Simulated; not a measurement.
Question: The mean radii <r> (bohr) of the occupied orbitals of an atom or ion are listed with their occupations. All-electron calculation, Dirac Kohn-Sham, OLYP, spin-unpolarised, spherical densities, finite nucleus; Fermi nuclear charge, rms radius of each element as measured or else 0.836 A^(1/3) + 0.57 fm. Program: a radial shooting solver on a logarithmic mesh with Libxc functionals.

orbital  occ.       <r>
1s1/2       2  0.009999
2s1/2       2   0.04099
2p1/2       2   0.03187
2p3/2       4   0.04508
3s1/2       2    0.1085
3p1/2       2    0.1003
3p3/2       4    0.1239
3d3/2       4    0.1056
3d5/2       6    0.1120
4s1/2       2    0.2329
4p1/2       2    0.2284
4p3/2       4    0.2715
4d3/2       4    0.2629
4d5/2       6    0.2744
4f5/2       6    0.2537
4f7/2       8    0.2591
5s1/2       2    0.4619
5p1/2       2    0.4695
5p3/2       4    0.5549
5d3/2       4    0.5882
5d5/2       6    0.6141
6s1/2       2    0.9534
6p1/2       2     1.021
5f5/2       6    0.7220
5f7/2       8    0.7398
6p3/2       4     1.265
7s1/2       1     2.576
6d3/2       4     1.749
6d5/2       6     1.932

Name the element and its charge. Open shells, if any, fill j = l - 1/2 first.

Answer: Z = 111, roentgenium, charge 0: Rg in [Rn] 5f14 6d10 7s1. The 1s radius gives Z: for a bare nucleus <r> = (2 gamma + 1)/(2Z) with gamma = sqrt(1 - (Z/c)^2), 0.009788 bohr for Z = 111, and screening makes it slightly larger (0.009999 here). The occupations add up to 111, and the charge is Z minus that.

Run time: the run behind this needed 5.5 s of wall time on one thread (processor not recorded).
